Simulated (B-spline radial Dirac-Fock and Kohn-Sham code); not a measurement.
**Conversion-electron coefficients: Bk, 270 keV**

Z = 97 (berkelium), transition energy 270 keV. Calculated with an atomic code on a B-spline grid, using a Dirac-Hartree-Slater potential of the neutral atom with a Latter tail (no hole, which puts coefficients of high multipoles low close above an edge), finite nucleus with surface currents. Subshells that would emit electrons below 1 keV are left out.

The run's input, task.json:

```json
{"items": [{
  "Z": 97,
  "q": 0,
  "cfg": [[1, 0, 2], [2, 0, 2], [2, 1, 6], [3, 0, 2], [3, 1, 6], [3, 2, 10], [4, 0, 2], [4, 1, 6], [4, 2, 10], [4, 3, 14], [5, 0, 2], [5, 1, 6], [5, 2, 10], [5, 3, 9], [6, 0, 2], [6, 1, 6], [7, 0, 2]],
  "A": 247,
  "rrms": 5.8153,
  "do": "conversion",
  "gamma": [270.0],
  "edges": {"K": 131556.0, "L1": 25256.0, "L2": 24371.0, "L3": 19435.0, "M1": 6545.0, "M2": 6138.0, "M3": 4976.0, "M4": 4353.0, "M5": 4127.0, "N1": 1748.0, "N2": 1558.0, "N3": 1249.0, "N4": 955.0, "N5": 898.0, "N6": 511.0, "N7": 495.0, "O1": 399.0, "O2": 326.0, "O3": 237.0, "O4": 130.0, "O5": 117.0}
}]}
```

Run with: `python xray2_run.py task.json out`

```tsv
subshell	electron energy (keV)	E3	E4	M2	M4	M5
K	138.44	0.226	0.523	4.62	18.1	35.4
L1	244.74	0.199	1.18	1.34	18.9	72.3
L2	245.63	1.42	9.93	0.223	5.30	24.4
L3	250.56	0.378	2.32	0.129	21.9	156
M1	263.45	0.0610	0.394	0.349	5.83	24.5
M2	263.86	0.410	3.03	0.0637	1.68	8.18
M3	265.02	0.113	0.712	0.0387	7.43	56.6
M4	265.65	0.00296	0.109	0.000712	0.191	1.85
M5	265.87	0.00297	0.0654	4.46e-05	0.192	3.27
total		3.03	19.9	6.94	85.4	420
```

Question: For a pure E3 transition, what fraction of decays emits a photon?

Answer: 1/(1 + α) = 0.248 with the total α = 3.03; the total includes the outer subshells that are not listed.
